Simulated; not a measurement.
Species: the mercury ion Hg+. Configuration: [Xe] 4f14 5d10 6s1. Calculated with a radial shooting solver on a logarithmic mesh with Libxc functionals: non-relativistic Kohn-Sham, LDA (Slater exchange, Perdew-Wang correlation), spin-polarised, spherical densities, point nucleus; open shells are filled with parallel spins first (spin-orbit coupling, left out, can overturn this in heavy ions); relativity is left out, which matters for an element this heavy.

Radial electron density D(r) = 4 pi r^2 rho(r):

```
   r/bohr * D(r) (the largest magnitude, 144, reaches the edge; | marks zero)
 0.002872 |        *
 0.003893 |             *
 0.005276 |                    *
  0.00715 |                            *
 0.009691 |                                   *
  0.01313 |                                      *
   0.0178 |                                     *
  0.02412 |                                   *
  0.03269 |                                       *
  0.04431 |                                                 *
  0.06005 |                                                      *
  0.08204 |                                               *
   0.1112 |                                             *
   0.1507 |                                                   *
   0.2042 |                                       *
   0.2768 |                             *
   0.3751 |                                  *
   0.5084 |                        *
    0.689 |          *
   0.9337 |       *
    1.265 |     *
    1.715 |  *
    2.324 |*
     3.15 *
    4.269 *
    5.786 *
    7.841 *
```

D(r) has 4 maxima, at r = 0.0141, 0.0582, 0.149, 0.378 bohr, and minima at 0.0245, 0.0994, 0.272 bohr, inside which lie 1.93, 11.42, 30.54 electrons.

The calculation behind this took 0.43 s on one thread (processor not recorded).
